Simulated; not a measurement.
One change: `O=C=NBCl` becomes `O=C=NB(Cl)Cl`.

PBE0-D4/def2-TZVP geometries, multiplicity 1. Each molecule was computed in one conformer, which needn't be the lowest.

```json
{"property": "zero-point energy (PBE0-D4/def2-TZVP) / kJ/mol", "`O=C=NBCl`": "73.5"}
{"property": "HOMO–LUMO gap (ωB97M-V/def2-TZVPP) / eV", "`O=C=NBCl`": "11.54"}
{"property": "size of the dipole moment (B3LYP/def2-TZVPP) / D", "`O=C=NBCl`": "0.72"}
{"property": "LUMO energy (PBE0/def2-TZVPP) / eV", "`O=C=NBCl`": "-1.89"}
{"property": "LUMO energy (PBE/def2-TZVPP) / eV", "`O=C=NBCl`": "-2.81"}
{"property": "ideal-gas entropy at 298 K and 1 bar (rigid rotor, harmonic PBE0-D4/def2-TZVP) / J/(mol·K)", "`O=C=NBCl`": "315"}
```

Problem. Give the same properties after the change, and the shifts. (An estimate is asked.)

Solution. The program gave:
```json
{"property": "zero-point energy (PBE0-D4/def2-TZVP) / kJ/mol", "`O=C=NB(Cl)Cl`": "54.3", "shift": "-19.2"}
{"property": "HOMO–LUMO gap (ωB97M-V/def2-TZVPP) / eV", "`O=C=NB(Cl)Cl`": "11.60", "shift": "0.06"}
{"property": "size of the dipole moment (B3LYP/def2-TZVPP) / D", "`O=C=NB(Cl)Cl`": "0.12", "shift": "-0.60"}
{"property": "LUMO energy (PBE0/def2-TZVPP) / eV", "`O=C=NB(Cl)Cl`": "-1.85", "shift": "0.04"}
{"property": "LUMO energy (PBE/def2-TZVPP) / eV", "`O=C=NB(Cl)Cl`": "-2.74", "shift": "0.07"}
{"property": "ideal-gas entropy at 298 K and 1 bar (rigid rotor, harmonic PBE0-D4/def2-TZVP) / J/(mol·K)", "`O=C=NB(Cl)Cl`": "346", "shift": "31"}
```

Dipoles are sizes alone; their direction can turn. Modes under 60 cm⁻¹, often nearly free rotors, make the harmonic entropy too high.

B3LYP here is the variant with VWN-RPA as its local correlation; programs differ in this.

Positive LUMOs are unbound, so they and the gaps depend on the basis.

Wall times of runs on species here (6 atoms): PBE0-D4/def2-TZVPP single point (2 runs), 1.3 to 1.9 s each; B97M-V/def2-TZVPP single point (2 runs), 3.9 to 5.5 s each; wB97M-V/def2-TZVPP single point (2 runs), 4.4 to 7.5 s each; PBE0-D4/def2-TZVP relaxation (2 runs), 31 to 45 s each; PBE0-D4/def2-TZVP vibrational analysis (2 runs), 47 to 69 s each. They ran on 2 to 4 threads of Arm Neoverse V2 (where recorded). Some hosts were shared, so the times are rough. The program was a development build.
